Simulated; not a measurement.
Results of a calculation; reference values are marked as such.
Si12+, 2 electrons, occupied as 1s1 2p1 (not the ground configuration).

Code: a radial shooting solver on a logarithmic mesh with Libxc functionals. Model: scalar-relativistic Kohn-Sham, exchange-only PBE, spin-unpolarised, spherical densities, point nucleus.

Energy parts (eV):
| part | energy |
|---|---|
| total | -3229.024 |
| kinetic | 3244.017 |
| electron-nucleus | -6582.662 |
| Hartree | 238.264 |
| exchange | -128.643 |

Orbitals (lengths in bohr, moments of r in powers of bohr; r(90%) holds 90 % of the orbital's charge):
| orbital | occ. | eigenvalue (eV) | <r> | <1/r> | r(90%) | <r^4> |
|---|---|---|---|---|---|---|
| 1s | 1 | -2474.800 | 0.1078 | 13.98 | 0.192 | 0.0006126 |
| 2s | 0 | -565.3833 | 0.4485 | 3.328 | 0.685 | 0.09117 |
| 2p | 1 | -549.4123 | 0.3814 | 3.296 | 0.613 | 0.05808 |
| 3p | 0 | -235.4891 | 0.9700 | 1.437 | 1.43 | 1.759 |

The highest occupied level is 2p at -549.41 eV. The configuration is held as typed, so some empty levels lie below it. The density falls to 0.001 e/bohr^3 at r = 1.09 bohr. Summed over all electrons, <r^2> = 0.1908 bohr^2, which gives a Langevin (diamagnetic) susceptibility term of -0.151 x 10^-6 cm^3/mol.

The run behind this took 0.03 s of wall time on one thread (processor not recorded).
